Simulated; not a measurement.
Species: the einsteinium ion Es4+. Configuration: [Rn] 5f9.

Calculated with a radial shooting solver on a logarithmic mesh with Libxc functionals: scalar-relativistic Kohn-Sham, OLYP, spin-unpolarised, spherical densities, point nucleus.

Energy parts (hartree):
part                       energy
total                 -33838.4121
kinetic                41339.9480
electron-nucleus      -86922.8253
Hartree                12294.2385
exchange-correlation    -549.7734

Orbitals (lengths in bohr, moments of r in powers of bohr):
orbital  occ.  eigenvalue (hartree)       <r^4>
1s          2             -5123.191   1.301e-07
2s          2             -987.6984  0.00001715
2p          6             -795.9846  0.00001707
3s          2             -256.4848   0.0006039
3p          6             -204.2260   0.0007699
3d         10             -164.3937   0.0006007
4s          2             -69.37472     0.01175
4p          6             -52.37503     0.01708
4d         10             -37.19991     0.02098
4f         14             -21.74728     0.02151
5s          2             -17.24395      0.1921
5p          6             -11.80360      0.3257
5d         10              -6.61626      0.6198
5f          9              -1.86164       3.184
6s          2              -3.79094       4.173
6p          6              -2.45081       9.772
6d          0              -1.29072       42.00
7s          0              -1.26186       102.0
7p          0              -0.95865       208.0

The highest occupied level is 5f at -50.658 eV. The density falls to 0.001 e/bohr^3 at r = 3.19 bohr. Summed over all electrons, <r^2> = 44.71 bohr^2, which gives a Langevin (diamagnetic) susceptibility term of -35.4 x 10^-6 cm^3/mol.

Run time: the run behind this took 0.28 s on one thread of Arm Neoverse N1. The host was shared with other jobs, which can slow a run.
